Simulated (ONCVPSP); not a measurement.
Al: ONCV pseudisation with PBE, scalar-relativistic reference atom.

ONCVPSP 4.0.1 input, shortened (lines: element, Z, core and valence counts, functional; n l f; lmax; l rc ep ncon nbas qcut; lloc lpopt rc5 dvloc0; l nproj debl; icmod fcfact rcfact), PBE, scalar-relativistic:

```
  Al 13.00    3    2        4      upf
    1    0    2.00
    2    0    2.00
    2    1    6.00
    3    0    1.00
    3    1    2.00
    1
    0    1.75    0.00    4    7    3.90
    1    1.85    0.00    4    7    5.10
    4    4    1.70    0.00
    0    2    2.70
    1    2    3.90
    0    0.00    0.00
```

All-electron outer shells of the reference configuration (PBE, scalar-relativistic, ld1.x):

```csv
shell,level (eV),outermost node (bohr),outermost maximum (bohr)
2s,-109.98,0.16,0.50
2p,-71.45,–,0.43
3s,-8.57,0.80,2.06
3p,-3.34,0.81,2.58
```

Problem. Does the generator finish with these settings?

Solution. Yes, a potential is produced and its reference levels are reproduced.

Problem. Estimate the cutoffs (Ha) at which the residual kinetic energy of the hardest occupied pseudo-wave falls to 1 and 0.1 mHa per electron.

Solution. 5.8 Ha and 11 Ha. The cutoffs count occupied waves only; projector 2 of the p channel, the hardest unoccupied one, needs 53 Ha at the loose tolerance.

Problem. What does a ghost test show?

Solution. No bound ghost flagged; no localised positive-energy state flagged.

Problem. Tests: 3s2 3p1; 3s2 3p0; 3s1 3p0; 3s2 3p0.5. Which has the largest error in its energy relative to the reference configuration, and how large is it?

Solution. 3s1 3p0, with -9.9 meV (all-electron minus pseudo) on +19.85 eV.

Run time: the ONCVPSP run behind this took 1.9 s (wall time) on one thread (processor not recorded).
